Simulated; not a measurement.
Reaction (cleavage of the Si–Al bond): `C[Si](C)(C)[AlH2]` + `BN[SiH2]C` → `BN([SiH2]C)[Si](C)(C)C` + `[AlH3]`

Gas-phase electronic energies from the program, PBE0-D4/def2-TZVP geometries. CCSD(T)/CBS is the MP2 limit (def2-TZVPP, def2-QZVPP) plus CCSD(T) − MP2 in def2-TZVPP, frozen cores. This one scheme is used for every species. DFT in def2-TZVPP. Each species was taken in one conformer, which may not be the lowest.

```tsv
species	CAM-B3LYP energy (Eh)
`C[Si](C)(C)[AlH2]`	-652.86623
`BN[SiH2]C`	-412.07329
`BN([SiH2]C)[Si](C)(C)C`	-820.75628
`[AlH3]`	-244.20607
```

Problem. Work out ΔE.

Solution. ΔE = (-820.75628) + (-244.20607) − (-652.86623) − (-412.07329) = -0.02283 Eh = -14.3 kcal/mol. CCSD(T)/CBS gives -16.9 kcal/mol.

Largest T1 diagnostic among the species: 0.012.

In def2-TZVPP, CCSD(T) changes the Hartree–Fock value by −1.8 kcal/mol (the triples alone add −0.4 kcal/mol) and MP2 changes it by −4.0 kcal/mol. Leaving LDA and LC-ωPBE aside and taking each functional with its dispersion term where it has one, the values, not all of them listed here, spread over 7.0 kcal/mol, from B97M-V to PBE-D4. LDA lies −5.2 kcal/mol from PBE without D4.

Wall times of runs on species here: PBE0-D4/def2-TZVP vibrational analysis (3 runs), 6 s to 5.8 min each. They ran on 2 to 4 threads of Arm Neoverse V2 (where recorded). Some shared hosts; development build.
